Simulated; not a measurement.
Problem. These are the eigenvalues of the occupied orbitals of an atom or ion with whole-number occupations (hartree). All-electron calculation, Dirac Kohn-Sham, PBEsol, spin-unpolarised, spherical densities, finite nucleus; Fermi nuclear charge, rms radius of each element as measured or else 0.836 A^(1/3) + 0.57 fm. Program: a radial shooting solver on a logarithmic mesh with Libxc functionals.

orbital  eigenvalue
1s1/2     -5355.075
2s1/2     -1037.495
2p1/2     -1005.505
2p3/2     -779.3085
3s1/2     -269.3431
3p1/2     -254.2973
3p3/2     -200.9233
3d3/2     -177.2052
3d5/2     -167.0272
4s1/2     -72.08648
4p1/2     -65.02890
4p3/2     -50.47185
4d3/2     -39.32498
4d5/2     -36.75526
4f5/2     -22.06021
4f7/2     -21.34201
5s1/2     -16.57625
5p1/2     -13.63161
5p3/2      -9.82091
5d3/2      -5.51064
5d5/2      -4.94940
6s1/2      -2.25648
6p1/2      -1.37976
6p3/2      -0.80860
5f5/2      -0.23895
5f7/2      -0.16028
7s1/2      -0.15159

Which element is it, and in what charge state? The configuration may be excited. Open shells, if any, are shared by 2j + 1.

Solution. Z = 101, mendelevium, charge 0: Md in [Rn] 5f13 7s2. The list shows which subshells hold electrons but not how many an open one holds; the 1s level, -5355.1 hartree, gives Z - s = 103.5 by -(Z - s)^2/2, which with screening and relativity narrows Z to a few neighbours, and the depths of the outer levels then fix element, charge and occupations together.

Time and hardware: the calculation behind this took 0.21 s (wall time) on one thread (processor not recorded).
